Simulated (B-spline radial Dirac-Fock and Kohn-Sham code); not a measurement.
## Magnetic form factor of the 4f shell of Md⁵⁰⁺

System: mendelevium as Md⁵⁰⁺, configuration [Kr] 4d10 4f5.

Input file task.json (cfg lists n, l and occupation; rrms is the nuclear radius in fm):

```json
{"items": [{
  "Z": 101,
  "q": 50,
  "cfg": [[1, 0, 2], [2, 0, 2], [2, 1, 6], [3, 0, 2], [3, 1, 6], [3, 2, 10], [4, 0, 2], [4, 1, 6], [4, 2, 10], [4, 3, 5]],
  "A": 258,
  "rrms": 5.8921,
  "do": ["scatter"],
  "s": [0.0, 0.05, 0.1, 0.15, 0.2, 0.25, 0.3, 0.35, 0.4, 0.45, 0.5, 0.6, 0.7, 0.8, 0.9, 1.0, 1.1, 1.2, 1.4, 1.6, 1.8, 2.0, 2.5, 3.0, 3.5, 4.0, 5.0, 6.0],
  "pz": [0, 0.1, 0.2, 0.3, 0.4, 0.5, 0.6, 0.8, 1.0, 1.2, 1.4, 1.6, 1.8, 2.0, 2.5, 3.0, 4.0, 5.0, 7.0, 10.0, 15.0, 20.0, 30.0, 40.0, 60.0, 100.0],
  "hv_scatter": [1000, 5000, 8047.8, 10000, 17479.3, 50000, 200000, 500000]
}]}
```

Run with: `python xray_run.py task.json out`

The computed values come from a radial atomic solver: Dirac-Fock densities. ⟨j_K⟩ is the integral of the 4f radial density with the spherical Bessel function j_K(4πsr), s = sin θ/λ.

Hund's rules give S = 5/2, L = 5, J = 5/2 for 4f5, so g = 0.286, and the dipole approximation is F = ⟨j0⟩ + C₂⟨j2⟩ with C₂ = (2 − g)/g = 6.000.

```csv
s (Å⁻¹),⟨j0⟩,⟨j2⟩,⟨j4⟩,⟨j6⟩,F (dipole)
0,1.0000,0.0000,0.0000,0.0000,1.0000
0.05,0.9985,0.0006,0.0000,0.0000,1.0021
0.1,0.9941,0.0023,0.0000,0.0000,1.0082
0.15,0.9868,0.0053,0.0000,0.0000,1.0184
0.2,0.9767,0.0093,0.0000,0.0000,1.0324
0.25,0.9638,0.0144,0.0001,0.0000,1.0500
0.3,0.9483,0.0205,0.0002,0.0000,1.0711
0.35,0.9302,0.0275,0.0003,0.0000,1.0952
0.4,0.9098,0.0354,0.0005,0.0000,1.1221
0.45,0.8872,0.0440,0.0008,0.0000,1.1514
0.5,0.8625,0.0534,0.0012,0.0000,1.1827
0.6,0.8078,0.0736,0.0024,0.0000,1.2494
0.7,0.7473,0.0952,0.0042,0.0001,1.3186
0.8,0.6827,0.1173,0.0068,0.0002,1.3868
0.9,0.6157,0.1391,0.0102,0.0005,1.4504
1,0.5478,0.1598,0.0146,0.0008,1.5065
1.1,0.4806,0.1786,0.0199,0.0014,1.5523
1.2,0.4153,0.1951,0.0260,0.0021,1.5858
1.4,0.2948,0.2194,0.0405,0.0045,1.6114
1.6,0.1923,0.2313,0.0568,0.0082,1.5799
```

Radial moments of the shell: ⟨r²⟩ = 0.07993, ⟨r⁴⟩ = 0.01009, ⟨r⁶⟩ = 0.001851 in powers of bohr.
